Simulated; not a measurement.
All-electron atom: the neptunium ion Np47+ in [Kr] 4d10. All-electron calculation, Dirac Kohn-Sham, exchange-only PBE, spin-unpolarised, spherical densities, finite nucleus; Fermi nuclear charge, rms radius 5.7436 fm. Program: a radial shooting solver on a logarithmic mesh with Libxc functionals.

Radial electron density D(r) = 4 pi r^2 rho(r):

r (bohr)   D(r) (e/bohr)
0.0007903          17.80
0.0008982          21.10
0.001013           24.69
0.001151           29.09
0.001308           34.14
0.001487           39.89
0.00169            46.40
0.001921           53.68
0.002183           61.73
0.002481           70.50
0.00282            79.91
0.003179           89.18
0.003613           99.31
0.004107           109.4
0.004668           119.1
0.005305           127.9
0.006029           135.3
0.006853           140.9
0.007788           144.2
0.008852           145.1
0.009981           143.6
0.01134            140.1
0.01289            135.3
0.01465            130.6
0.01665            127.5
0.01893            127.5
0.02151            131.7
0.02445            140.4
0.02779            152.4
0.03133            164.7
0.03561            175.5
0.04047            180.9
0.046              178.8
0.05228            169.9
0.05942            158.0
0.06753            148.9
0.07676            147.5
0.08724            154.6
0.09836            164.6
0.1118             170.1
0.1271             162.3
0.1444             139.3
0.1641             108.7
0.1865             83.50
0.212              73.21
0.241              76.74
0.2739             83.30
0.3088             81.63
0.3509             67.53
0.3989             45.69
0.4533             24.87
0.5152             10.72
0.5856             3.584
0.6656            0.9048
0.7564            0.1667
0.8597           0.02156
0.9694          0.002212
1.102          0.0001266

D(r) has 4 maxima, at r = 0.00864, 0.0418, 0.112, 0.285 bohr, and minima at 0.0178, 0.0737, 0.215 bohr, inside which lie 2.07, 11.03, 29.04 electrons.

The calculation behind this took 0.1 s (wall time) on one thread (processor not recorded).
